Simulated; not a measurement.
The actinium ion Ac+, 88 electrons, occupied as [Rn] 7s1 7p1 (not the ground configuration). Method: scalar-relativistic Kohn-Sham, PBEsol, spin-polarised, spherical densities, point nucleus; open shells are filled with parallel spins first (spin-orbit coupling, left out, can overturn this in heavy ions); computed with a radial shooting solver on a logarithmic mesh with Libxc functionals.

Local quantities along the radius. ELF = 1/(1 + alpha^2) is the electron localisation function; alpha = (tau - tau_W)/tau_unif compares the Pauli kinetic energy density with that of the uniform gas (summed over spins). tau is taken from the large components.

r (bohr),ELF,alpha
0.001078,1.000,0.02190
0.001266,0.999,0.02356
0.001497,0.999,0.02573
0.001757,0.999,0.02836
0.002062,0.999,0.03171
0.002419,0.999,0.03605
0.002862,0.998,0.04211
0.003358,0.998,0.04993
0.003941,0.996,0.06069
0.004625,0.994,0.07589
0.005471,0.990,0.09930
0.00642,0.983,0.1330
0.007534,0.967,0.1848
0.008842,0.934,0.2665
0.01046,0.859,0.4045
0.01227,0.729,0.6101
0.0144,0.553,0.8986
0.0169,0.403,1.216
0.01999,0.336,1.407
0.02346,0.367,1.313
0.02754,0.481,1.040
0.03231,0.623,0.7781
0.03822,0.723,0.6192
0.04486,0.741,0.5918
0.05264,0.671,0.7005
0.06177,0.514,0.9730
0.07307,0.368,1.311
0.08575,0.373,1.296
0.1006,0.519,0.9626
0.1181,0.670,0.7026
0.1397,0.702,0.6520
0.1639,0.569,0.8699
0.1924,0.348,1.368
0.2258,0.320,1.457
0.2671,0.534,0.9343
0.3134,0.697,0.6588
0.3678,0.701,0.6527
0.4316,0.556,0.8938
0.5105,0.347,1.372
0.5991,0.354,1.351
0.7031,0.557,0.8918
0.8251,0.657,0.7222
0.976,0.562,0.8821
1.145,0.403,1.218
1.344,0.376,1.289
1.577,0.526,0.9486
1.866,0.678,0.6884
2.19,0.638,0.7524
2.57,0.384,1.267
3.015,0.196,2.022
3.567,0.302,1.521
4.186,0.596,0.8238
4.912,0.699,0.6559
5.765,0.604,0.8105
6.819,0.357,1.343
8.002,0.130,2.583
9.391,0.028,5.880
11.02,0.004,16.73
13.04,0.000,67.64

On this mesh the ELF has minima near r = 0.020, 0.073, 0.23, 0.51, 1.3, 3.0 bohr, which separate the shells, and maxima near 0.045 (0.74), 0.14 (0.70), 0.37 (0.70), 0.83 (0.66), 1.9 (0.68), 4.9 (0.70).

Self-consistent cycle (total energy in hartree, residual of the potential): 1: -25691.02647, 1e+01; 2: -25696.75001, 7e+00; 3: -25697.38507, 9e-01; 4: -25697.12389, 1e-01; 5: -25697.13437, 2e-01; 6: -25697.13602, 4e-02; 7: -25697.13637, 3e-03; 8: -25697.13640, 1e-04; 9: -25697.13640, 6e-05; 10: -25697.13639, 3e-05; 11: -25697.13639, 1e-06; 12: -25697.13639, 2e-07; 13: -25697.13639, 6e-09.

The calculation behind this took 0.34 s of wall time on one thread of Arm Neoverse V2. The host was shared with other jobs, which can slow a run.
